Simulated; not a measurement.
Atomisation energy: 7 cases among silicon compounds with O, N or halogens, in kcal/mol. Structures are relaxed separately at B3LYP-D3(BJ)/def2-TZVP, one conformer each, not searched for the lowest. Correlated levels leave the core frozen unless marked. Open shells are spin-unrestricted. Spin-orbit coupling is left out. No relativistic terms. Atomisation energies are electronic, to ground-state atoms; the column to compare with has the core term from cc-pwCVTZ added, other frozen-core levels have none. The column to compare with is coupled cluster with the program, a level with limits of its own, on species with small T1 and stable references: CCSD(T)/CBS(cc-pV(T+d)Z,cc-pV(Q+d)Z). Basis-set limits of correlation are two-point, X^-3; Hartree-Fock from the larger set.

The cases are all of a share (7 cases) of this class's members that had been run, up to Cl and in the lowest spin state found, with this coupled-cluster level, T1 under 0.025 (0.045 for open shells), stable and nearly pure references and no caution of the program. Left out: atoms, ions and triplets as subjects, saddle points, species that the lists mark as multireference, runs with a caution of the program, species with a measured enthalpy of formation or without the core term. The levels beside PBE were drawn at random too.

```tsv
species (SMILES)	coupled cluster	difference of PBE/def2-TZVPD	difference of r2SCAN/def2-TZVPD	difference of r2SCAN-D4/def2-TZVPD (unnamed code + dftd4)	difference of wB97M-V/def2-TZVPD	difference of B2PLYP/def2-TZVPD
C=C[Si](Cl)(Cl)C=C [dichloro-bis(ethenyl)silane]	1264.1	12.4	-3.1	-0.5	-2.3	-24.7
C[SiH2]CC(C)=O	1498.0	13.3	-2.7	-0.5	-1.7	-24.1
C[SiH2][Si](C)(C)Cl	1471.4	-7.3	-5.5	-2.8	-4.1	-30.9
F[SiH2]Cl	402.4	-8.1	-4.2	-3.8	-3.3	-10.3
Cl[SiH](Cl)C[Si](Cl)(Cl)Cl	932.7	-9.7	-2.7	0.6	-1.6	-32.4
C=CN([SiH3])[SiH3]	1183.5	-3.8	-8.4	-6.3	-1.2	-20.4
C[SiH](C)OC=O	1347.5	13.3	-2.8	-1.0	-2.3	-22.2
```

```tsv
level	mean signed difference	median signed difference	mean absolute difference
PBE/def2-TZVPD	1.44	-3.80	9.70
r2SCAN/def2-TZVPD	-4.20	-3.10	4.20
r2SCAN-D4/def2-TZVPD (unnamed code + dftd4)	-2.04	-1.00	2.21
wB97M-V/def2-TZVPD	-2.36	-2.30	2.36
B2PLYP/def2-TZVPD	-23.57	-24.10	23.57
```

PBE lies above in 3 of 7 cases and within 1 kcal/mol in 0; its mean signed difference is 1.44, the median -3.80, the mean absolute difference 9.70, and the range -9.7 to 13.3 kcal/mol.
